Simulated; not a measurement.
Values are calculated unless marked as measured or tabulated.
Problem. Coulomb parameter of the 4f shell of the dysprosium ion Dy2+ in the model configuration [Xe] 4f9 6s1, as a second difference U = [E(n + 0.5) + E(n - 0.5) - 2 E(n)] / (0.5)^2 with all orbitals relaxed. "Bare": the charge of the atom changes with n. "Screened": the 6s shell takes up the change at fixed total charge, which measures U(4f,4f) + U(6s,6s) - 2 U(4f,6s). Code: a radial shooting solver on a logarithmic mesh with Libxc functionals. Model: Dirac Kohn-Sham, PBE, spin-unpolarised, spherical densities, point nucleus; open shells are shared between the two j in proportion to 2j + 1. Estimate both.

Solution. U(bare) = 17.940 eV, U(screened by 6s) = 7.564 eV.

Run times: 5 timed runs behind this took 0.18 to 0.19 s of wall time each (median 0.19 s), on one thread (processor not recorded).
